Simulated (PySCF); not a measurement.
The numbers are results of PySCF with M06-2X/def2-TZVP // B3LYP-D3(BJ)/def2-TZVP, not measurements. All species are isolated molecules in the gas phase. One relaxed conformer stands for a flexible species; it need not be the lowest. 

Reference species (SMILES): `CO[C]=O` (C–O–C–O torsion 0°) (neutral, multiplicity 2).

```json
{
 "highest_occupied_spin_orbital": "-8.14 eV"
}
```

Changed species: `C[C](C)O` (C–C–O–H torsion 175°) (radical fragment; the reference has radical fragment).

**Question.** Give the shifts of the highest occupied spin orbital.

**Answer.** the highest occupied spin orbital goes up by 2.35 eV, to -5.79 eV.
